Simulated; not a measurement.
`BB[SiH3]` + `CC[SiH](Cl)OC` → `CC[SiH](Cl)O[SiH3]` + `BBC`  (redistribution)

Calculated with an electronic-structure code (gas phase, PBE0-D4/def2-TZVP geometries, no zero-point term in ΔE). CCSD(T)/CBS adds triple-zeta CCSD(T) − MP2 to the extrapolated MP2 energy (def2 sets, frozen cores). Functionals use def2-TZVPP. Each species was taken in one conformer, which may not be the lowest.

`BB[SiH3]`:

Z-matrix (Å, degrees):
```
Si
B 1 2.026
H 1 1.490 2 108.6
H 1 1.490 2 108.5 3 117.8
H 1 1.487 2 114.8 3 -121.1
B 2 1.608 1 116.2 3 121.3
H 2 1.197 1 115.0 3 -58.7
H 6 1.201 2 121.8 1 86.8
H 6 1.201 2 121.8 1 -86.9
```

`CC[SiH](Cl)OC`:

Z-matrix (Å, degrees):
```
C
C 1 1.526
H 1 1.092 2 111.3
H 1 1.092 2 111.2 3 -120.1
H 1 1.093 2 111.6 3 120.0
Si 2 1.852 1 113.9 3 -61.1
H 2 1.095 1 110.9 3 60.6
H 2 1.096 1 110.8 3 178.3
O 6 1.630 2 108.3 1 -180.0
Cl 6 2.069 2 109.8 1 60.2
H 6 1.486 2 113.5 1 -56.9
C 9 1.411 6 124.5 2 -179.8
H 12 1.094 9 111.0 6 68.0
H 12 1.091 9 108.1 6 -172.7
H 12 1.096 9 111.5 6 -53.3
```

`CC[SiH](Cl)O[SiH3]`:

Z-matrix (Å, degrees):
```
C
C 1 1.526
H 1 1.092 2 111.3
H 1 1.092 2 111.2 3 120.1
H 1 1.092 2 111.3 3 -120.0
Si 2 1.853 1 114.3 3 179.5
H 2 1.097 1 110.7 3 58.9
H 2 1.096 1 110.9 3 -58.7
O 6 1.626 2 110.0 1 -58.0
Cl 6 2.066 2 109.4 1 61.1
H 6 1.481 2 112.9 1 179.4
Si 9 1.641 6 144.6 2 142.0
H 12 1.485 9 110.4 6 53.5
H 12 1.483 9 107.4 6 173.0
H 12 1.484 9 110.1 6 -67.5
```

`BBC`:

Cartesian coordinates in Å:
```
B -0.069 0.568 1.511
B -0.299 -0.388 0.200
C 0.209 -0.157 -1.261
H 0.881 0.449 2.235
H -0.865 1.408 1.833
H -0.914 -1.412 0.394
H 0.648 0.819 -1.472
H 0.981 -0.918 -1.445
H -0.574 -0.369 -1.996
```

(1) Is it downhill or uphill in electronic energy at CCSD(T)/CBS, and by how much? (Best estimate.)

(2) What do these levels give: PBE-D4, r2SCAN0-D4, PBE, revPBE, r2SCAN, BHLYP, CAM-B3LYP, HF/def2-SVP, CCSD(T)/def2-SVP, SCS-MP2/def2-TZVPP, SCS-MP2/def2-QZVPP, CCSD/CBS(def2)? (An estimate is asked.)

Largest T1 diagnostic among the species: 0.015.

Answers

(1) Computed: Downhill: ΔE = -206.1 kJ/mol.

(2) Computed: PBE-D4 -178.0, r2SCAN0-D4 -203.0, PBE -176.3, revPBE -175.4, r2SCAN -195.8, BHLYP -210.1, CAM-B3LYP -204.1, HF/def2-SVP -205.0, CCSD(T)/def2-SVP -186.1, SCS-MP2/def2-TZVPP -213.7, SCS-MP2/def2-QZVPP -216.6, CCSD/CBS(def2) -209.4 kJ/mol.

From PBE to PBE0 (25 % exact exchange), in def2-TZVPP and without D4, ΔE moves by −11.8 kJ/mol. In def2-TZVPP, CCSD(T) changes the Hartree–Fock value by +17.8 kJ/mol (the triples alone add +3.3 kJ/mol) and MP2 changes it by +4.5 kJ/mol. At CCSD(T), def2-SVP lies +19.9 kJ/mol from the extrapolated value and def2-TZVPP +3.8 kJ/mol.

Wall-clock times of runs on species here (9 to 15 atoms): CCSD(T)/def2-SVP single point (4 runs), 1.1 to 13 s each on 2 threads, plus one NVIDIA H100 GPU for 2 of the runs; r2SCAN0-D4/def2-TZVPP single point (4 runs), 2.1 to 21 s each on 2 threads, plus one NVIDIA H100 GPU for 2 of the runs; CCSD(T)/def2-TZVPP single point (4 runs), 16 to 39 s each on 2 threads, plus one NVIDIA H100 GPU for 2 of the runs; PBE0-D4/def2-TZVP vibrational analysis (3 runs), 47 s to 5.3 min each on 2 threads, plus one NVIDIA H100 GPU for one of the runs. They ran on Arm Neoverse V1 or Intel Xeon Platinum 8581C (where recorded). Some hosts and some GPUs were shared with other jobs. The program was a development build.
